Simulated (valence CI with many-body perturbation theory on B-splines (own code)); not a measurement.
Results of a calculation; reference values are marked as such.
**Ladder of approximations for Rg⁷⁹⁺**

Level of theory: configuration interaction combined with many-body perturbation theory (CI+MBPT): four valence electrons over a frozen Dirac-Fock core [Ar] 3d10, radial functions for each j: 11 s, 11 p, 9 d, 7 f, 5 g, 2 h, 1 i, with the one-electron correlation potential Σ1, the two-electron term Σ2, the three-electron term Σ3, Breit, model QED; selected CI, second order for the rest (own B-spline code, finite nucleus).

No measured spectrum was set against this ion. As an estimate, large intervals hold to a few tenths of a per cent, small ones and those within an open d or f shell to about a per cent. The start configuration was taken from a lighter ion of the sequence.

Each rung adds one term. CI alone is the Dirac-Coulomb CI over the frozen core; QED comes last and gives the full result, which names the levels. Energies are above (4s^2 4p1/2^2) J=0 on the same rung, in eV.

Levels are named by their leading jj configuration (3d3/2^4 stands for four electrons in 3d with j = 3/2), which in mixed levels can hold well under half, so a name can repeat and another be missing.

```
                 Level  CI alone
(4s^2 4p1/2 4p3/2) J=1     905.8
(4s^2 4p1/2 4p3/2) J=2     912.9
(4s 4p1/2^2 4p3/2) J=2    1113.7
(4s 4p1/2^2 4p3/2) J=1    1138.4
(4s^2 4p1/2 4d3/2) J=2    1199.7
(4s^2 4p1/2 4d3/2) J=1    1236.0
(4s^2 4p1/2 4d5/2) J=2    1383.2
(4s^2 4p1/2 4d5/2) J=3    1386.0
(4s 4p1/2^2 4d3/2) J=1    1409.4
(4s 4p1/2^2 4d3/2) J=2    1417.3
(4s 4p1/2^2 4d5/2) J=3    1588.8
(4s 4p1/2^2 4d5/2) J=2    1603.1
(4s^2 4p1/2 4f5/2) J=3    1690.1
(4s^2 4p1/2 4f5/2) J=2    1701.9
(4s^2 4p1/2 4f7/2) J=3    1751.0
(4s^2 4p1/2 4f7/2) J=4    1752.2
```

(1) What do these energies become with core correlation, Breit and QED?

(2) How does the ionisation energy move along the ladder, and which term matters most?

Results:

(1) (4s^2 4p1/2 4p3/2) J=1 897.5 (-8.30); (4s^2 4p1/2 4p3/2) J=2 904.3 (-8.61); (4s 4p1/2^2 4p3/2) J=2 1105.1 (-8.56); (4s 4p1/2^2 4p3/2) J=1 1129.2 (-9.25); (4s^2 4p1/2 4d3/2) J=2 1188.3 (-11.48); (4s^2 4p1/2 4d3/2) J=1 1223.2 (-12.71); (4s^2 4p1/2 4d5/2) J=2 1369.4 (-13.85); (4s^2 4p1/2 4d5/2) J=3 1371.9 (-14.06); (4s 4p1/2^2 4d3/2) J=1 1398.2 (-11.26); (4s 4p1/2^2 4d3/2) J=2 1405.8 (-11.57); (4s 4p1/2^2 4d5/2) J=3 1574.8 (-14.03); (4s 4p1/2^2 4d5/2) J=2 1589.0 (-14.02); (4s^2 4p1/2 4f5/2) J=3 1674.2 (-15.90); (4s^2 4p1/2 4f5/2) J=2 1686.3 (-15.62); (4s^2 4p1/2 4f7/2) J=3 1734.2 (-16.84); (4s^2 4p1/2 4f7/2) J=4 1735.0 (-17.15).

(2) CI alone 7456.4, + Σ1 7459.1, + Σ2 7460.2, + Σ3 7460.0, + Breit 7443.0, + QED 7441.4 eV. The largest step is Breit, -17.0 eV.

Time and hardware: the calculation behind this took 3.5 min on one thread of Arm Neoverse V1. The host was shared, so the time is rough.
